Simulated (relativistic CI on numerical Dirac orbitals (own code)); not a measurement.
## Cm⁷⁵⁺: q coefficients and field-shift factors

Calculated at this level of theory: Dirac-Coulomb-Breit CI, separate exchange-only KLI orbitals for each configuration, derivatives by finite differences, unscaled Slater integrals, QED left out (own radial code, finite nucleus).

CI space (outside the closed core [Ne]): 3s²3p⁶3d³, 3s²3p⁵3d⁴, 3s3p⁶3d⁴, 3p⁶3d⁵, 3s²3p⁶3d²4s, 3s²3p⁶3d²4p, 3s²3p⁶3d²4d, 3s²3p⁵3d³4s. Levels of other configurations are missing.

With x = (α/α₀)² − 1 an excitation energy changes as ω = ω₀ + qx; K = 2q/ω₀ is the relative enhancement. Terms are leading LS components, so labels can repeat. The field-shift factor is F = δν/δ⟨r²⟩ for the transition from the lowest level.

Lowest level 3s²3p⁶3d³ ²D3/2.

```csv
Level,ω₀ (cm⁻¹),q (cm⁻¹),K,F (GHz/fm²)
3s²3p⁶3d³ ⁴F5/2,1914362,2.089e+06,2.18,186
3s²3p⁶3d³ ⁴P3/2,1983056,2.09e+06,2.11,186
3s²3p⁶3d³ ²H9/2,2008750,2.055e+06,2.05,187
3s²3p⁶3d³ ²G7/2,2025832,2.073e+06,2.05,187
3s²3p⁶3d³ ⁴P1/2,2045313,2.086e+06,2.04,185
3s²3p⁶3d³ ²D5/2,2336412,2.113e+06,1.81,192
3s²3p⁵3d⁴ ²P°3/2,3319591,353000,0.213,167
3s²3p⁶3d³ ⁴F7/2,3921601,4.173e+06,2.13,373
3s²3p⁶3d³ ⁴F9/2,3972723,4.161e+06,2.09,375
3s²3p⁶3d³ ⁴P3/2,4047022,4.192e+06,2.07,373
3s²3p⁶3d³ ²H11/2,4069139,4.143e+06,2.04,377
3s²3p⁶3d³ ²P1/2,4080215,4.187e+06,2.05,373
3s²3p⁶3d³ ⁴P5/2,4083360,4.179e+06,2.05,370
```

At this charge energies of transitions that change n are usually good to better than 1 %, and those within a shell (Δn = 0) to a few per cent.
